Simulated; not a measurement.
Valence configurations of Fr I (all share [Rn]). Method: scalar-relativistic Kohn-Sham, r2SCAN, spin-polarised, spherical densities, finite nucleus; open shells are filled with parallel spins first (spin-orbit coupling, left out, can overturn this in heavy ions); meta-GGA in the generalised Kohn-Sham scheme; Fermi nuclear charge, rms radius 5.6951 fm; computed with a radial shooting solver on a logarithmic mesh with Libxc functionals. Energies are relative to 7s1; eigenvalues in eV for spin up.

| valence | E (eV) | moment (Bohr magnetons) | e(5f) | e(6d) | e(7p) | e(7s) |
|---|---|---|---|---|---|---|
| 7s1 | 0.000 | 1 | - | - | - | -2.434 |
| 7s0.5 7p0.5 | 0.845 | 1 | - | - | -1.098 | -2.680 |
| 6d0.5 7s0.5 | 1.083 | 1 | - | -0.469 | - | -2.459 |
| 7p1 | 1.600 | 1 | - | - | -1.363 | - |
| 6d1 | 2.033 | 1 | - | -0.634 | - | - |
| 5f0.5 6d0.5 | 2.442 | 1 | -0.269 | -1.300 | - | - |

NIST lists [Rn] 7s1 as the ground configuration; this level of theory agrees among the configurations tried. The energies are those of spherical high-spin densities, not of single terms. No valid solution was reached for [Rn] 5f1; [Rn] 5f0.5 7s0.5.

Cost: 8 timed runs behind this (2 unconverged or failed) lasted 0.27 to 3.2 s of wall time each (median 0.34 s), on one thread of Arm Neoverse V2. The hosts were shared, so the times are rough.
